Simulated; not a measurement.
Ionisation ladder of iridium, from Ir to Ir21+. Each ion is in the ground configuration listed by NIST, and IE = E(next ion) - E(this ion). Calculated with a radial shooting solver on a logarithmic mesh with Libxc functionals: Dirac Kohn-Sham, exchange-only PBE, spin-unpolarised, spherical densities, finite nucleus; open shells fill j = l - 1/2 first; Fermi nuclear charge, rms radius 5.4032 fm.

| species | configuration | E (hartree) | IE, Delta-SCF (eV) | -e(HOMO) (eV) | HOMO | IE, NIST (eV) | kind | error (eV) |
|---|---|---|---|---|---|---|---|---|
| Ir | [Xe] 4f14 5d7 6s2 | -17849.9690 | 9.087 | 5.556 | 6s1/2 | 8.967 | exp. | +0.120 |
| Ir+ | [Xe] 4f14 5d7 6s1 | -17849.6351 | 16.712 | 12.769 | 6s1/2 | 17.0 | semi-emp. | -0.288 |
| Ir2+ | [Xe] 4f14 5d7 | -17849.0210 | 28.681 | 22.658 | 5d5/2 | 28 | theory | +0.681 |
| Ir3+ | [Xe] 4f14 5d6 | -17847.9670 | 41.509 | 34.909 | 5d5/2 | 40 | theory | +1.509 |
| Ir4+ | [Xe] 4f14 5d5 | -17846.4415 | 55.363 | 48.279 | 5d5/2 | 57 | theory | -1.637 |
| Ir5+ | [Xe] 4f14 5d4 | -17844.4070 | 71.941 | 64.292 | 5d3/2 | 72 | theory | -0.059 |
| Ir6+ | [Xe] 4f14 5d3 | -17841.7632 | 87.747 | 79.721 | 5d3/2 | 89 | theory | -1.253 |
| Ir7+ | [Xe] 4f14 5d2 | -17838.5385 | 104.25 | 95.889 | 5d3/2 | 105 | theory | -0.7 |
| Ir8+ | [Xe] 4f14 5d1 | -17834.7072 | 121.40 | 112.73 | 5d3/2 | 123 | semi-emp. | -1.3 |
| Ir9+ | [Xe] 4f14 | -17830.2458 | 191.63 | 181.36 | 5p3/2 | 195 | semi-emp. | -3.2 |
| Ir10+ | [Kr] 4d10 4f14 5s2 5p5 | -17823.2037 | 212.43 | 201.96 | 5p3/2 | 217 | theory | -4.6 |
| Ir11+ | [Kr] 4d10 4f14 5s2 5p4 | -17815.3969 | 233.64 | 222.97 | 5p3/2 | 240 | theory | -6.4 |
| Ir12+ | [Kr] 4d10 4f14 5s2 5p3 | -17806.8109 | 255.22 | 244.37 | 5p3/2 | 264 | theory | -8.8 |
| Ir13+ | [Kr] 4d10 4f14 5s2 5p2 | -17797.4316 | 296.01 | 284.32 | 5p1/2 | 303 | theory | -7.0 |
| Ir14+ | [Kr] 4d10 4f14 5s2 5p1 | -17786.5533 | 319.64 | 307.76 | 5p1/2 | 329 | theory | -9.4 |
| Ir15+ | [Kr] 4d10 4f14 5s2 | -17774.8068 | 371.85 | 352.61 | 4f7/2 | 356 | theory | +15.8 |
| Ir16+ | [Kr] 4d10 4f13 5s2 | -17761.1416 | 411.25 | 391.32 | 4f7/2 | 407 | theory | +4.2 |
| Ir17+ | [Kr] 4d10 4f12 5s2 | -17746.0285 | 441.41 | 428.36 | 5s1/2 | 445 | theory | -3.6 |
| Ir18+ | [Kr] 4d10 4f12 5s1 | -17729.8069 | 467.75 | 454.52 | 5s1/2 | 472 | theory | -4.3 |
| Ir19+ | [Kr] 4d10 4f12 | -17712.6175 | 514.00 | 492.71 | 4f7/2 | 510 | theory | +4.0 |
| Ir20+ | [Kr] 4d10 4f11 | -17693.7284 | 557.43 | 535.50 | 4f7/2 | 560 | theory | -2.6 |
| Ir21+ | [Kr] 4d10 4f10 | -17673.2432 | 602.11 | 579.56 | 4f7/2 | 610 | theory | -7.9 |

Reference values: NIST Atomic Spectra Database (exp. = measured, semi-emp. = semi-empirical, theory = theoretical value adopted there). Errors are taken from the NIST values before rounding. The ionisation energy per charge of the ion left behind rises most, in proportion, at Ir9+ ([Xe] 4f14), from 13.489 to 19.163 eV. Against the entries that are not theoretical the mean signed error is -0.8 % and the largest -1.7 %. Spin polarisation and multiplet splitting are left out, so open shells lie too high by an amount that depends on their filling.

Beside tabulated values, note that spin-unpolarised runs miss the spin-polarisation part of the exchange energy of open shells.

Cost: 23 timed runs behind this needed 0.16 to 5.9 s of wall time each (median 0.19 s), on one thread (processor not recorded).
